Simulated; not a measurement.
Calculated with an electronic-structure code (gas phase, PBE0-D4/def2-TZVP geometries, no zero-point term in ΔE). CCSD(T)/CBS adds triple-zeta CCSD(T) − MP2 to the extrapolated MP2 energy (def2 sets, frozen cores). Functionals use def2-TZVPP. B3LYP here is the variant with VWN-RPA as its local correlation; programs differ in this. One conformer a species, not always the lowest.

Consider the cleavage of the Si–Al bond: `[CH3][Al]([SiH3])[O][SiH3]` + `C=NC=N` → `C=N/C=N/[SiH3]` + `[CH3][AlH][O][SiH3]`.

**Question.** Is it downhill or uphill in electronic energy at CCSD(T)/CBS, and by how much? (Estimate.)

**Answer.** The program gave: Downhill: ΔE = -7.2 kcal/mol.

**Question.** What do these levels give: r2SCAN-D4, B3LYP-D4, B2PLYP, B3LYP, HF/def2-TZVPP, MP2/def2-TZVPP? (Best estimate.)

**Answer.** Computed: r2SCAN-D4 -6.8, B3LYP-D4 -7.9, B2PLYP -8.7, B3LYP -7.7, HF/def2-TZVPP -11.4, MP2/def2-TZVPP -9.8 kcal/mol.

Largest T1 diagnostic among the species: 0.015.

In def2-TZVPP, CCSD(T) changes the Hartree–Fock value by +4.8 kcal/mol (the triples alone add +0.5 kcal/mol) and MP2 changes it by +1.5 kcal/mol. From PBE to PBE0 (25 % exact exchange), in def2-TZVPP and without D4, ΔE moves by −1.1 kcal/mol.

Wall times of runs on species here (8 to 14 atoms): PBE0-D4/def2-TZVPP single point (4 runs), 2.5 to 6 s each; PBE0-D4/def2-TZVP vibrational analysis (3 runs), 77 s to 3.6 min each. They ran on 2 to 4 threads of Arm Neoverse V1 or Intel Xeon Platinum 8259CL (where recorded). Some hosts were shared with other jobs. The program was a development build.
